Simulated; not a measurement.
Values are calculated unless marked as measured or tabulated.
No7+, 95 electrons, occupied as [Rn] 5f(5/2: 5, 7/2: 4) (the NIST ground configuration).

Code: a radial shooting solver on a logarithmic mesh with Libxc functionals. Model: Dirac Kohn-Sham, PBE, spin-unpolarised, spherical densities, finite nucleus; Fermi nuclear charge, rms radius 5.9 fm (estimated from 0.836 A^(1/3) + 0.57 fm).

Energy parts (eV):
part                       energy
total                  -999947.09
kinetic                1306204.36
electron-nucleus      -2647129.15
Hartree                 356723.69
exchange-correlation    -15746.00

Orbitals (lengths in bohr, moments of r in powers of bohr; <r^-3> diverges for s and p1/2; r(max) is where P^2 peaks):
orbital  occ.  eigenvalue (eV)   <1/r>      <r^2>    r(max)  <r^-3>
1s1/2       2        -149581.1   149.4  0.0001930  0.006636       -
2s1/2       2        -29190.51   38.79   0.002789   0.04114       -
2p1/2       2        -28304.13   38.91   0.001866   0.02831       -
2p3/2       4        -21818.59   25.71   0.003020   0.03864   51760
3s1/2       2        -7685.249   13.91    0.01816    0.1170       -
3p1/2       2        -7267.664   13.85    0.01609    0.1074       -
3p3/2       4        -5733.569   10.34    0.02209    0.1276   13450
3d3/2       4        -5077.417   10.24    0.01636   0.09731    2418
3d5/2       6        -4787.445   9.621    0.01792    0.1025    1738
4s1/2       2        -2151.561   5.965    0.08249    0.2591       -
4p1/2       2        -1954.978   5.864    0.08106    0.2540       -
4p3/2       4        -1534.617   4.664     0.1063    0.2920    3759
4d3/2       4        -1225.098   4.493     0.1030    0.2784   648.7
4d5/2       6        -1151.354   4.273     0.1106    0.2887   451.9
4f5/2       6        -743.6979   4.040    0.09886    0.2399   118.4
4f7/2       8        -722.9544   3.958     0.1023    0.2443   109.1
5s1/2       2        -584.2273   2.724     0.3323    0.5246       -
5p1/2       2        -501.5510   2.616     0.3516    0.5338       -
5p3/2       4        -389.8518   2.158     0.4591    0.6080   995.3
5d3/2       4        -268.2751   1.949     0.5415    0.6393   150.3
5d5/2       6        -251.5384   1.862     0.5825    0.6618   102.9
6s1/2       2        -164.2269   1.204      1.432     1.067       -
6p1/2       2        -136.5569   1.106      1.662     1.134       -
5f5/2       5        -113.7861   1.453     0.9322    0.7526   17.61
6p3/2       4        -113.7295  0.9283      2.195     1.306   199.8
5f7/2       4        -110.8144   1.421     0.9704    0.7663   15.98

The highest occupied level is 5f7/2 at -110.81 eV. The electron density at the nucleus is 1.449e+07 e/bohr^3. Summed over all electrons, <r^2> = 35.97 bohr^2, which gives a Langevin (diamagnetic) susceptibility term of -28.5 x 10^-6 cm^3/mol.

The calculation behind this took 0.25 s of wall time on one thread (processor not recorded).
